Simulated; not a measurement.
Species: Be2O, charge 0, multiplicity 3. 
Structure (B3LYP-D3(BJ)/def2-TZVP minimum search):
```xyz
3

Be     0.0000     0.0000    -1.4076
O      0.0000     0.0000     0.0000
Be     0.0000     0.0000     1.4076
```
Charge 0, spin multiplicity 3.

Wanted: vertical electron affinity (to the doublet state of charge -1; a negative value means that the extra electron is unbound and the number depends on the basis; each state is the SCF solution reached for its spin; the UHF <S^2> is 0.96 for the doublet (pure: 0.75); for the doublet the Hartree-Fock reference is unstable and T1 is 0.049), in eV. Cores are frozen in MP2, double hybrids, RPA and coupled cluster. Open shells: UHF or UKS. Spin-orbit coupling is left out. Non-relativistic. Rows without aug- sets lack part of the diffuse shells that anions need, so they hang on the basis. 

| level | program | vertical electron affinity (eV) |
|---|---|---|
| SVWN5/def2-TZVPD | unnamed code | 1.37 |
| PBE/def2-TZVPD | unnamed code | 1.13 |
| r2SCAN/def2-TZVPD | unnamed code | 0.89 |
| B3LYP/def2-TZVPD | unnamed code | 1.13 |
| PBE0/def2-TZVPD | unnamed code | 0.92 |
| BHLYP/def2-TZVPD | unnamed code | 0.81 |
| CAM-B3LYP/def2-TZVPD | unnamed code | 0.94 |
| wB97M-V/def2-TZVPD | unnamed code | 1.00 |
| wB97X-V/def2-TZVPD | unnamed code | 0.81 |
| wB97X/def2-TZVPD | unnamed code | 1.00 |
| CCSD/def2-SVPD | unnamed code | 0.67 |
| CCSD/def2-TZVPPD | unnamed code | 0.83 |
| CCSD/def2-QZVPPD | unnamed code | 0.80 |
| CCSD(T)/def2-SVPD | unnamed code | 0.78 |
| CCSD(T)/def2-TZVPPD | unnamed code | 0.96 |
| CCSD(T)/def2-QZVPPD | unnamed code | 0.94 |
